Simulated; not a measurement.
Results of a calculation; reference values are marked as such.
Task: Isoelectronic series with 70 electrons, each ion in its NIST ground configuration. Code: a radial shooting solver on a logarithmic mesh with Libxc functionals. Model: Dirac Kohn-Sham, BLYP, spin-unpolarised, spherical densities, finite nucleus; open shells fill j = l - 1/2 first; Fermi nuclear charge, rms radius of each element as measured or else 0.836 A^(1/3) + 0.57 fm. Total energies (hartree) and orbital eigenvalues (hartree):

ion,configuration,E (hartree),4f7/2,4f5/2,5p3/2
Yb,[Xe] 4f14 6s2,-14075.1787,-0.08201,-0.13038,-0.93700
Hf2+,[Xe] 4f14 5d2,-15095.7488,-1.12757,-1.19171,-1.76662
W4+,[Xe] 4f14 5d2,-16161.1322,-2.76007,-2.84261,-3.02505
Os6+,[Xe] 4f14 5d2,-17271.5475,-4.77297,-4.87684,-4.53189
Pt8+,[Xe] 4f14 5d2,-18427.7920,-7.11446,-7.24292,-6.25200
Hg10+,[Xe] 4f14 5d2,-19630.6885,-9.75957,-9.91617,-8.17077
Pb12+,[Xe] 4f14 5d2,-20881.2553,-12.69324,-12.88186,-10.28026

Estimate the row of Po14+ ([Xe] 4f14 5d2).

Result: E (hartree) -22180.5413; 4f7/2 -15.90544; 4f5/2 -16.13029; 5p3/2 -12.57561.

Cost: 8 timed runs behind this took 0.16 to 0.38 s of wall time each (median 0.17 s), on one thread (processor not recorded).
